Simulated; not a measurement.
Q: All-electron atom: Sg+ in [Rn] 5f14 6d3 7s2. All-electron calculation, scalar-relativistic Kohn-Sham, r2SCAN, spin-polarised, spherical densities, finite nucleus; open shells are filled with parallel spins first (spin-orbit coupling, left out, can overturn this in heavy ions); meta-GGA in the generalised Kohn-Sham scheme; Fermi nuclear charge, rms radius 5.97 fm (estimated from 0.836 A^(1/3) + 0.57 fm). Program: a radial shooting solver on a logarithmic mesh with Libxc functionals. Some entries of the table are withheld. Estimate them.

| orbital | occ. | eigenvalue (hartree) | <r^2> (bohr^2) | <r> (bohr) |
|---|---|---|---|---|
| 1s down | 1 | -6095.958 | 0.0001702 | 0.01087 |
| 1s up | 1 | -6095.958 | 0.0001702 | 0.01087 |
| 2s up | 1 | -1210.148 | 0.002492 | 0.04557 |
| 2s down | 1 | -1210.144 | 0.002492 | 0.04557 |
| 2p up | 3 | -943.1806 | 0.002455 | 0.04465 |
| 2p down | 3 | -943.1774 | 0.002455 | 0.04465 |
| 3s up | 1 | -319.9352 | 0.01607 | 0.1183 |
| 3s down | 1 | -319.9351 | 0.01607 | 0.1183 |
| 3p up | 3 | -247.8768 | 0.01853 | 0.1262 |
| 3p down | 3 | -247.8766 | 0.01853 | 0.1262 |
| 3d up | 5 | -198.7093 | 0.01570 | 0.1160 |
| 3d down | 5 | -198.7075 | 0.01570 | 0.1160 |
| 4s up | 1 | -88.85104 | 0.07220 | 0.2529 |
| 4s down | 1 | -88.84896 | 0.07220 | 0.2529 |
| 4p up | 3 | -65.42068 | 0.08851 | 0.2792 |
| 4p down | 3 | -65.41928 | 0.08851 | 0.2792 |
| 4d up | 5 | -46.59498 | 0.09558 | 0.2884 |
| 4d down | 5 | -46.59292 | 0.09557 | 0.2884 |
| 4f up | 7 | -28.34465 | 0.08824 | 0.2763 |
| 4f down | 7 | -28.34255 | 0.08823 | 0.2763 |
| 5s up | 1 | -21.83744 | 0.2880 | 0.5077 |
| 5s down | 1 | -21.83056 | 0.2881 | 0.5077 |
| 5p up | 3 | -14.23832 | 0.3777 | 0.5803 |
| 5p down | 3 | -14.23312 | 0.3779 | 0.5804 |
| 5d up | 5 | -7.57613 | 0.4971 | 0.6620 |
| 5d down | 5 | -7.57231 | 0.4969 | 0.6620 |
| 6s up | 1 | -3.73685 | 1.321 | 1.087 |
| 6s down | 1 | -3.71093 | 1.301 | 1.080 |
| 6p up | 3 | (1) | (2) | (3) |
| 6p down | 3 | (4) | (5) | (6) |
| 5f up | 7 | -1.45641 | 0.8865 | 0.8636 |
| 5f down | 7 | -1.44334 | 0.8694 | 0.8569 |
| 7s up | 1 | -0.55613 | 8.378 | 2.735 |
| 7s down | 1 | -0.48979 | 9.339 | 2.885 |
| 6d up | 3 | -0.47266 | 5.225 | 2.122 |
| 6d down | 0 | -0.38201 | 5.631 | 2.187 |

A: 
(1) 6p up eigenvalue (hartree): -1.88349
(2) 6p up <r^2> (bohr^2): 2.127
(3) 6p up <r> (bohr): 1.375
(4) 6p down eigenvalue (hartree): -1.81834
(5) 6p down <r^2> (bohr^2): 2.071
(6) 6p down <r> (bohr): 1.357

Time and hardware: the calculation behind this needed 0.42 s of wall time on one thread (processor not recorded).
